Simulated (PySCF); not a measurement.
A parent and its derivatives

The calculation used PySCF 2.14.0, density-fitted response routines, TDDFT CAM-B3LYP/def2-SVPD, vertical, gas phase, core orbitals frozen in the response. Geometries: GFN2-xTB; one conformer of each isolated species. Triplets are in the Tamm–Dancoff approximation. 'Strongest' means the level of largest summed f among the lowest 8 singlets; it needn't be the same kind of state in each.

Parent: `CNc1ccsc1C`, with lowest singlet excitation energy 4.84 eV, HOMO–LUMO gap 7.65 eV, energy of the strongest computed level 4.84 eV, mean static polarisability 97.4 au. Its spectrum: 256 nm (f 0.112); 250 nm (f 0.004); 234 nm (f 0.005); 211 nm (f 0.067); 209 nm (f 0.009).

Question: How do these changes move the values? C replaced by Si (`CNc1ccsc1[SiH3]`); CH2 replaced by C=O (`CNc1ccsc1C=O`); terminal C group replaced by H (`Cc1sccc1N`); ring CH replaced by N (`CNc1cnsc1C`); C replaced by Si (`Cc1sccc1N[SiH3]`); S replaced by O (`CNc1ccoc1C`); terminal C group replaced by H (`CNc1ccsc1`).

Answer: 

| change | SMILES | Δ S1 (eV) | Δ gap (eV) | Δ strongest (eV) | Δ α (au) |
| --- | --- | --- | --- | --- | --- |
| C replaced by Si | CNc1ccsc1[SiH3] | -0.13 | -0.15 | -0.13 | +15.3 |
| CH2 replaced by C=O | CNc1ccsc1C=O | -0.83 | -1.03 | -0.83 | +7.1 |
| terminal C group replaced by H | Cc1sccc1N | +0.13 | +0.25 | +0.19 | -13.1 |
| ring CH replaced by N | CNc1cnsc1C | -0.11 | -0.08 | -0.11 | -5.6 |
| C replaced by Si | Cc1sccc1N[SiH3] | +0.08 | +0.09 | +0.09 | +13.5 |
| S replaced by O | CNc1ccoc1C | +0.15 | +0.21 | +0.56 | -15.9 |
| terminal C group replaced by H | CNc1ccsc1 | +0.01 | +0.06 | +0.01 | -12.7 |

S1 falls most with CH2 replaced by C=O (-0.83 eV), and it rises most with S replaced by O (+0.15 eV). S1 is simply the lowest singlet of each species and needn't be the same kind of state throughout. Over these 7 changes the shifts of S1 and of the HOMO–LUMO gap correlate with r = 1.00.

Cost: 8 timed runs behind this (TDDFT CAM-B3LYP/def2-SVPD; inputs of 14 to 17 atoms) took 38 to 81 s of wall time each (median 66 s), on one thread of Arm Neoverse V1 or Arm Neoverse V2. The hosts were shared with other jobs, which can slow a run.
